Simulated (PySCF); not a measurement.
## HOMO energy and vertical ionisation energy

ωB97X-D3(BJ)/ma-def2-TZVP single points (PySCF) on relaxed neutral molecules. The ionisation energy is the difference of two SCF energies at the neutral's structure.

```
                                                     molecule  −ε(HOMO) / eV  vertical ionisation energy / eV
                                        `Brc1ccsc1` (C4H3BrS)           9.15                             8.97
3-bromo-1-methyl-1H-1,2,4-triazole, `Cn1cnc(Br)n1` (C3H4BrN3)           9.64                             9.53
             chlorotrifluoroethylene, `FC(F)=C(F)Cl` (C2ClF3)           9.86                             9.96
                                         `C=C(F)Cl` (C2H2ClF)          10.07                                ?
                           2-bromopropane, `CC(C)Br` (C3H7Br)          10.27                            10.31
                                             `CCCBr` (C3H7Br)          10.27                            10.37
                   tetrachloromethane, `ClC(Cl)(Cl)Cl` (CCl4)          11.65                            11.74
                              `FC(F)(F)C(Cl)(Cl)Cl` (C2Cl3F3)          11.77                            11.89
        chloropentafluoroethane, `FC(F)(F)C(F)(F)Cl` (C2ClF5)          12.71                            12.95
```

Question: Fit a straight line to the complete rows and predict the ionisation energy of fluorochloroethylene, `C=C(F)Cl` (C2H2ClF).

Answer: IE = -0.910 + 1.09·(−ε) (8 points, rms 0.07 eV, correlation 0.998). At 10.07 this gives 10.07 eV; the calculation itself gave 10.14 eV, so the fit is off by 0.07.

(fluorochloroethylene) Structures, frequencies and single points took 2.1 min of wall time on 1 thread of Arm Neoverse V1 (shared host), launched as `OMP_NUM_THREADS=1 python redox_run.py task.json out`.
